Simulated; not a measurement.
Charge is removed step by step from the 6p (averaged over the sub-levels emptied) level of neutral copernicium, starting from [Rn] 5f14 6d10 7s2. All-electron calculation, Dirac Kohn-Sham, PBE, spin-unpolarised, spherical densities, finite nucleus; Fermi nuclear charge, rms radius 6.07 fm (estimated from 0.836 A^(1/3) + 0.57 fm). Program: a radial shooting solver on a logarithmic mesh with Libxc functionals.

\begin{tabular}{lrrr}
removed (e) & E - E(0) (eV) & eigenvalue (eV) & E minus straight line (eV) \\ \hline
0 & 0.000 & -67.071 & 0.000 \\
0.125 & 8.478 & -68.581 & -0.692 \\
0.25 & 17.147 & -70.123 & -1.193 \\
0.375 & 26.010 & -71.693 & -1.500 \\
0.5 & 35.071 & -73.291 & -1.609 \\
0.625 & 44.334 & -74.915 & -1.517 \\
0.75 & 53.801 & -76.563 & -1.219 \\
0.875 & 63.475 & -78.234 & -0.715 \\
1 & 73.360 & -79.928 & 0.000 \\
\end{tabular}

Removing the whole electron costs 73.360 eV by Delta-SCF, against 67.071 eV from minus the eigenvalue at the starting occupation. Slater's transition state (half an electron removed) gives 73.291 eV. Integrating minus the eigenvalue over the occupation (Janak's theorem) gives 73.360 eV. The mean slope of the eigenvalue, de/dn, is 12.9 eV per electron.

Run times: 9 timed runs behind this needed 0.21 to 0.23 s of wall time each (median 0.22 s), on one thread (processor not recorded).
